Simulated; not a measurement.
Saddle point of CH$_{6}$AlFOS, closed shell (CH₄AlFS ([CH3][Al]([F])[SH]) + H₂O → CH₄AlFO ([CH3][Al]([OH])[F]) + H₂S (still joined by a long Al–S bond); bonds formed: S2–H5; dative contacts that become bonds: Al1–O6; bonds broken: H5–O6; bonds weakened to dative contacts: Al1–S2), PBE0-D4/def2-TZVP structure:

```
11
angstrom
Al -0.1641 -0.1332 0.3701
S 1.1374 1.9012 0.0625
C -1.5069 -0.4328 -0.9888
F -0.5353 -0.1876 1.9917
H 1.7939 0.5060 0.0991
O 1.4845 -0.8308 0.1095
H 1.2340 2.0592 1.3941
H -1.1027 -0.2784 -1.9930
H -1.8920 -1.4561 -0.9442
H -2.3588 0.2412 -0.8649
H 1.9103 -1.3888 0.7639
```

Energies are electronic, without zero-point energy. Barriers and step energies count from the start structure reached by relaxing down the imaginary mode; all methods use the PBE0-D4 structures, on which another method's saddle can fall below an end. Basis: def2-TZVPP, with def2-QZVPP for the basis limit; cores frozen in the correlated methods. B3LYP uses VWN-RPA correlation. Extrapolation: Hartree–Fock as exp(−7.88 √X), correlation as X^−2.97.

```json
{"method": "SPW92", "barrier (kJ/mol)": "25.9", "step energy (kJ/mol)": "30.3"}
{"method": "PBE-D4", "barrier (kJ/mol)": "37.9", "step energy (kJ/mol)": "23.0"}
{"method": "BLYP-D4", "barrier (kJ/mol)": "41.1", "step energy (kJ/mol)": "12.2"}
{"method": "r2SCAN-D4", "barrier (kJ/mol)": "45.4", "step energy (kJ/mol)": "23.7"}
{"method": "B97M-V", "barrier (kJ/mol)": "59.1", "step energy (kJ/mol)": "25.3"}
{"method": "PBE0-D4", "barrier (kJ/mol)": "52.2", "step energy (kJ/mol)": "27.4"}
{"method": "B3LYP-D4", "barrier (kJ/mol)": "52.2", "step energy (kJ/mol)": "16.8"}
{"method": "r2SCAN0-D4", "barrier (kJ/mol)": "56.3", "step energy (kJ/mol)": "27.1"}
{"method": "BHLYP-D4", "barrier (kJ/mol)": "?", "step energy (kJ/mol)": "21.0"}
{"method": "CAM-B3LYP-D4", "barrier (kJ/mol)": "?", "step energy (kJ/mol)": "17.8"}
{"method": "wB97X-V", "barrier (kJ/mol)": "60.1", "step energy (kJ/mol)": "21.5"}
{"method": "wB97M-V", "barrier (kJ/mol)": "61.0", "step energy (kJ/mol)": "23.3"}
{"method": "B2PLYP", "barrier (kJ/mol)": "55.9", "step energy (kJ/mol)": "18.4"}
{"method": "PBE-QIDH", "barrier (kJ/mol)": "?", "step energy (kJ/mol)": "27.9"}
{"method": "RPA on PBE", "barrier (kJ/mol)": "57.1", "step energy (kJ/mol)": "14.5"}
{"method": "HF", "barrier (kJ/mol)": "100.1", "step energy (kJ/mol)": "22.4"}
{"method": "MP2", "barrier (kJ/mol)": "56.4", "step energy (kJ/mol)": "22.2"}
{"method": "CCSD", "barrier (kJ/mol)": "69.0", "step energy (kJ/mol)": "20.7"}
{"method": "CCSD(T)", "barrier (kJ/mol)": "62.1", "step energy (kJ/mol)": "21.3"}
```

**Question.** Fill in the withheld barriers. (To be estimated.)

**Answer.** The calculation gives: BHLYP-D4 68.8; CAM-B3LYP-D4 55.8; PBE-QIDH 60.2 kJ/mol. Each is the energy of the saddle less that of the start structure, by the same method.

For comparison, the barrier by CCSD(T) at an estimated basis limit (MP2 extrapolated from triple and quadruple zeta, plus CCSD(T) − MP2 in triple zeta) is 63.4 kJ/mol.

No T1 diagnostic of these runs exceeds 0.012.

Labels in which every atom is bracketed show which atoms are joined, not bond orders.

For scale, one of the runs: CCSD(T)/def2-TZVPP, 261 basis functions, launched by `dft run in.yaml --threads 8 --pin off --events-out ev --progress --plain --max-ram 19148MiB`. Hardware: 8 CPU threads of an Intel Xeon 6975P-C, shared host. Wall time 21 s; peak host memory 6.6 GiB.
